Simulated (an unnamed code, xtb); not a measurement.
C7H8OSi: 7 structures ranked

7 gas-phase structures of C7H8OSi, from a drawn sample of its isomers (lower ones may exist). Each was relaxed with GFN2-xTB; where two conformers were screened, the lower at r2SCAN-D4/def2-SVP is listed:

A. `Cc1cccc([SiH]=O)c1`, a singlet
B. `O[Si@@H]1CC2=CC=CC=C21`, a singlet
C. `Cc1ccccc1[SiH]=O`, a singlet
D. `O=[SiH]Cc1ccccc1`, a singlet
E. `c1ccc2c(c1)CO[SiH2]2`, a singlet
F. `C1=C[C@H]2C=C[Si@H](C=C2)O1`, a singlet
G. `Cc1ccc([SiH]=O)cc1`, a singlet

Q: Which do you expect lowest at r2SCAN-D4/def2-SVP, and how would the others follow?

A: Calculated order at r2SCAN-D4/def2-SVP: E (0.000), B (0.101), G (0.619), C (0.620), A (0.640), D (0.821), F (1.737) eV. Less than 1 kcal/mol parts G and C; C and A, so the order within those pairs means little. CCSD(T)/def2-SVP + ΔMP2/def2-TZVPP after further relaxation puts B lowest instead.

Energies above the lowest of each column, in eV; the last columns are at PBE0-D3(BJ)/def2-SVP geometries and were run for some of them only (a dash: not run or not comparable):

```
structure  GFN2-xTB  HF/STO-3G  r2SCAN-D4/def2-SVP  PBE0-D3(BJ)/def2-SVP  CCSD(T)/def2-SVP + ΔMP2/def2-TZVPP
        E     0.184      0.000               0.000                 0.000                               0.093
        B     1.177      1.021               0.101                 0.054                               0.000
        G     0.000      2.826               0.619                 0.785                                   –
        C     0.021      2.886               0.620                 0.761                                   –
        A     0.005      2.831               0.640                 0.802                                   –
        D     0.082      3.004               0.821                     –                                   –
        F     2.326      1.864               1.737                 1.650                               1.547
```

CCSD(T)/def2-SVP + ΔMP2/def2-TZVPP puts B lowest of those it was run on; GFN2-xTB picks G, HF/STO-3G picks E, r2SCAN-D4/def2-SVP picks E, PBE0-D3(BJ)/def2-SVP picks E. CCSD(T)/def2-SVP + ΔMP2/def2-TZVPP orders those it was run on as B (0.000), E (0.093), F (1.547) eV. Flexible structures stand in one conformer each, not always the lowest. Frequencies (GFN2-xTB) were run for B, E, F alone. The ΔMP2 step shifts differences by up to 0.181 eV, which makes them less sure. ΔMP2 is the change of the MP2 energy from the smaller to the larger basis.

Over these structures GFN2-xTB departs from r2SCAN-D4/def2-SVP by 0.619 eV on average once a common shift is removed. The r2SCAN-D4/def2-SVP energy: about 1.2 s on a shared host (unnamed code).

Hardware used for the timed runs behind this: 8 threads of Intel Xeon Platinum 8488C (Sapphire Rapids). The machines were shared with other jobs. The unnamed code was a development build.
